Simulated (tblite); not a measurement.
C₅H₉F₃Si₂.
Structure used (GFN2-xTB), in Å, numbered top down from 1:
```xyz
19
C5H9F3Si2 angstrom
F     -3.7646    0.5260   -0.4726
C     -2.5300    0.7063    0.0317
F     -2.1584    1.9441   -0.3324
F     -2.6729    0.7367    1.3665
C     -1.5728   -0.3681   -0.4260
C     -0.1883   -0.2056    0.2051
C      0.6129   -1.4634    0.0172
C      1.9087   -1.4813   -0.2742
Si     2.7943    0.1606   -0.5569
Si     0.8064    1.3287   -0.4317
H     -2.0253   -1.3252   -0.1461
H     -1.5153   -0.3174   -1.5149
H     -0.3411   -0.0967    1.2869
H      0.0620   -2.3880    0.1667
H      2.4172   -2.4319   -0.3521
H      3.5151    0.1245   -1.8355
H      3.7953    0.3916    0.4922
H      0.6248    2.4206    0.5254
H      0.2222    1.7477   -1.7112
```

Computed values, GFN2-xTB/tblite, gas phase, harmonic and unscaled. Errors from tens to a few hundred cm⁻¹ against measured bands are possible. Modes of hydrogen on silicon can be 10 to 20 % off. One conformer, not necessarily the lowest.

Harmonic wavenumbers (cm⁻¹): 26.4, 55.0, 82.0, 126.1, 214.5, 229.2, 276.0, 337.1, 344.3, 376.3, 404.9, 449.0, 473.0, 477.0, 489.0, 530.9, 560.8, 577.1, 593.8, 602.1, 655.6, 682.6, 749.5, 777.1, 784.4, 815.8, 831.1, 901.5, 930.0, 1012.4, 1026.1, 1060.4, 1096.1, 1144.2, 1181.3, 1195.3, 1226.4, 1271.0, 1326.1, 1329.6, 1454.1, 1651.5, 2190.9, 2208.6, 2216.3, 2252.3, 2897.1, 2949.7, 2990.8, 2992.3, 3057.3.

A = 2235, B = 513.6, C = 459.4 MHz; mass 182.019 u (most abundant isotopes); point group C1, symmetry number 1.

Q: Zero-point energy?

A: ½Σν̃ = 27041 cm⁻¹ = 77.31 kcal/mol.

Q: Entropy at 350 K, 1 bar (ideal gas, RRHO, classical rotation)?

A: Translation 42.33, rotation 31.27, vibration 42.19: S = 115.8 cal/(mol K).

Q: And Cp and H(350 K) − H(0)?

A: Cp = 52.80 cal/(mol K), of which vibrations give 44.86 (their classical limit is 51 R = 101.3); H(350 K) − H(0) = 10.55 kcal/mol without the zero-point energy, 7.77 from vibrations.

Q: Which modes carry the vibrational entropy at 350 K?

A: 26.4 cm⁻¹: 6.40; 55.0 cm⁻¹: 4.95; 82.0 cm⁻¹: 4.16; 126.1 cm⁻¹: 3.32; 214.5 cm⁻¹: 2.30; 229.2 cm⁻¹: 2.18 cal/(mol K); the other 45 give 18.89 together.

Q: How do the functions run with temperature in this model?

A: 
| T (K) | S (cal/(mol K)) | Cp (cal/(mol K)) | H − H(0) (kcal/mol) | G − H(0) (kcal/mol) | ln q(vib) |
| --- | --- | --- | --- | --- | --- |
| 50 | 63.0 | 13.8 | 0.54 | -2.61 | 0.99 |
| 100 | 74.2 | 19.3 | 1.36 | -6.05 | 2.43 |
| 298.15 | 107.8 | 46.8 | 7.96 | -24.18 | 8.42 |
| 373.15 | 119.2 | 55.2 | 11.80 | -32.70 | 10.80 |
| 500 | 137.0 | 66.3 | 19.55 | -48.97 | 14.83 |
| 750 | 166.8 | 80.4 | 38.04 | -87.09 | 22.35 |
| 1000 | 191.2 | 88.9 | 59.27 | -131.94 | 29.16 |

q(vib) and H(0) count from the zero-point level.

Q: What must be added to the electronic energy to get the Gibbs energy at 350 K and 1 bar?

A: ZPE + [H(350 K) − H(0)] − T·S = 77.31 + 10.55 − 40.52 = 47.34 kcal/mol.

Hindered rotation and anharmonicity are outside this model. Other conformers, if any are populated, would add a mixing term that is left out. The structure is chiral; the term R ln 2 for an equal mix with its mirror image is left out.

The GFN2-xTB harmonic vibrations run behind this (19 atoms in its input) took 1.1 s (wall time) on one thread of Arm Neoverse V1. The host was shared, so the time is rough.
